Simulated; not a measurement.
The structure below was handed to an optimiser as a first guess. [Si(OH)4]+ (intended: bonds 4 H–O, 4 O–Si), all coordinates scaled by 1.25.

```xyz
9

O      0.8841     1.4909    -1.0583
Si     0.0000     0.0000     0.0000
O     -1.2975     0.8896     1.2843
O     -0.8430    -1.2545    -1.3565
O      1.2564    -1.1260     1.1305
H      1.2344     2.4689    -0.4766
H     -1.7531     0.2392     2.1715
H     -1.4291    -0.7817    -2.2787
H      1.9479    -1.9264     0.5838
```
Charge +1, spin multiplicity 2.

Q: Does this structure survive relaxation with PBE0/def2-TZVP, unrestricted, and what comes out?

A: After 17 energy evaluations the energy has fallen by 925.6 kJ/mol and the intended bonds are there. Against the start: Newly counted as bonds: O1–H6 (1.19 → 0.97 Å), O3–H7 (1.19 → 0.96 Å), O4–H8 (1.19 → 0.96 Å), O5–H9 (1.19 → 0.97 Å). The end point (C2): minimum.

Final geometry:
Distances (Å): O1–Si2 1.678, O1–H6 0.975, Si2–O3 1.578, Si2–O4 1.578, Si2–O5 1.678, O3–H7 0.960, O4–H8 0.960, O5–H9 0.975; angles (°): Si2–O1–H6 119.4, O1–Si2–O3 109.2, O1–Si2–O4 111.6, O1–Si2–O5 83.6, O3–Si2–O4 124.2, O3–Si2–O5 111.6, O4–Si2–O5 109.2, Si2–O3–H7 129.0, Si2–O4–H8 129.0, Si2–O5–H9 119.4.

At the end point <S²> = 0.76. Bonds are judged by distance (1.2 times the sum of covalent radii, 1.32 for bridging hydrogen, 1.5 where pieces are held stiffly; atoms across a flat four-ring of two O, N, S or halogen bridges, and doubly bridged s-block atoms, are not joined).
